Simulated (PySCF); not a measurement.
Static response to an electric field

Compound: C3H6F3NSi.
Cartesian coordinates in Å at the GFN2-xTB level; atoms count from 1:
```
atom  x, y, z in Å
F1     2.6033    0.6975    1.2262
C2     2.3493   -0.1254    0.2127
F3     3.3185   -1.0203    0.0856
C4     1.2682   -0.0120   -0.5475
F5     1.0850   -0.8923   -1.5499
C6     0.1454    0.9684   -0.3307
N7    -0.9474    0.3934    0.4083
Si8   -2.1166   -0.6582   -0.3140
H9     0.5382    1.8455    0.1929
H10   -0.2301    1.2706   -1.3108
H11   -0.7024    0.2312    1.3736
H12   -2.6049    0.0862   -1.4737
H13   -3.1057   -0.8225    0.7463
H14   -1.6015   -1.9626   -0.7463
```

Level: PBE0/def2-SVPD (PySCF), static field, nuclei fixed, core orbitals frozen in the response. The polarisability tensor in these axes (au):

```
x   89.47  0.84  6.21
y    0.84 65.94  2.26
z    6.21  2.26 66.20
```

Problem. What are the eigenvalues, a third of the trace, and Δα (Δα² = ½Σ(αi − αj)² over the three pairs)?

Solution. Principal values 63.18, 67.33 and 91.10 au; mean 73.87 au = 10.95 Å³ = 12.18 × 10⁻⁴⁰ C²·m²/J; Δα = 26.09 au (35 % of the mean).

Problem. What is the dipole moment, and where does it point?

Solution. (-0.75, 0.98, 0.57) D, 1.36 D in size, pointing from the negative to the positive side. Measured along this direction, the outermost atoms are F3 at the negative end and H13 at the positive end.

Problem. What depolarisation ratio follows for Rayleigh scattering of linearly polarised light, taking the static tensor?

Solution. ρ = 3Δα²/(45ᾱ² + 4Δα²) = 2042.6/(245552 + 2723.4) = 0.00823.

Problem. Orientational against electronic polarisability at 273 K (dilute gas, rigid molecules)?

Solution. In Gaussian units μ²/3kT = 16.35 Å³ against 10.95 Å³, a ratio of 1.49; the Debye molar polarisation (4π/3)N_A(α + μ²/3kT) is 68.9 cm³/mol, leaving out the vibrational part.

Problem. In TDDFT the mean static polarisability is Σ f/ω² over all singlet excitations (ω in hartree). How much of it do the 6 lowest give? Their energies (eV) and oscillator strengths: 5.85, 0.0205; 6.33, 0.0109; 6.70, 0.0571; 6.80, 0.0291; 6.87, 0.0066; 7.03, 0.0085.

Solution. They add up to 2.29 au, 3.1 % of the 73.87 au; the largest single term is 0.94 au, from the state at 6.70 eV. Terms in order: 0.44, 0.20, 0.94, 0.47, 0.10, 0.13 au. Higher excitations give the rest. The strengths listed sum to 0.133.

Problem. Find the Langevin capture rate constant for NH4+ (18.034 u) meeting this molecule (141.022 u), k = 2.342 × 10⁻⁹ cm³/s × √(α in Å³ / reduced mass in u).

Solution. The reduced mass is 15.99 u, so k = 1.94 × 10⁻⁹ cm³/s. The formula leaves out the permanent dipole, which adds to the capture rate.

Problem. Along which axes do the principal values lie, and how far do the nuclei extend along each?

Solution. Largest value along (0.97, 0.05, 0.25), where the nuclei span 6.06 Å; middle along (-0.19, 0.80, 0.56), 3.29 Å; least along (-0.17, -0.59, 0.79), 3.34 Å. 

The structure is a single GFN2-xTB conformer in the gas phase; no vibrational or solvent corrections.

The TDDFT PBE0/def2-SVPD run behind this (14 atoms in its input) needed 66 s of wall time on one thread of Arm Neoverse N1, with a peak memory of 0.9 GiB. The host was shared with other jobs, which can slow a run.
